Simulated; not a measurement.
One change: `C[N](C)[In]([OH])[Cl]` becomes `C[N](C)[In]([SH])[Cl]`.

PBE0-D4/def2-TZVP geometries, multiplicity 1. Each molecule was computed in one conformer, which needn't be the lowest.

Elements past krypton have def2 core potentials.

```csv
property,`C[N](C)[In]([OH])[Cl]`
HOMO energy (B3LYP/def2-TZVPP) / eV,-6.27
HOMO–LUMO gap (PBE/def2-TZVPP) / eV,2.63
size of the dipole moment (PBE/def2-TZVPP) / D,1.56
HOMO energy (ωB97M-V/def2-TZVPP) / eV,-8.74
HOMO–LUMO gap (ωB97M-V/def2-TZVPP) / eV,8.93
HOMO energy (PBE/def2-TZVPP) / eV,-5.20
```

Q: Give the same properties after the change, and the shifts. (Best estimate.)

A: the program gave:
```
                                      property  `C[N](C)[In]([SH])[Cl]`  shift
           HOMO energy (B3LYP/def2-TZVPP) / eV                    -6.23   0.04
           HOMO–LUMO gap (PBE/def2-TZVPP) / eV                     2.71   0.08
size of the dipole moment (PBE/def2-TZVPP) / D                     1.91   0.35
         HOMO energy (ωB97M-V/def2-TZVPP) / eV                    -8.69   0.05
       HOMO–LUMO gap (ωB97M-V/def2-TZVPP) / eV                     8.97   0.04
             HOMO energy (PBE/def2-TZVPP) / eV                    -5.19   0.01
```

Dipoles are sizes alone; their direction can turn.

B3LYP here is the variant with VWN-RPA as its local correlation; programs differ in this.

Positive LUMOs are unbound, so they and the gaps depend on the basis.

Wall-clock times of runs on species here (13 atoms): PBE0-D4/def2-TZVPP single point (2 runs), 1.7 to 6 s each; wB97M-V/def2-TZVPP single point (2 runs), 3.5 to 7 s each; PBE0-D4/def2-TZVP relaxation (2 runs), 33 to 51 s each. They ran on one NVIDIA H100 GPU, with 2 threads of AMD EPYC 7R13. The hosts and some GPUs were shared, so the times are rough. The program was a development build.
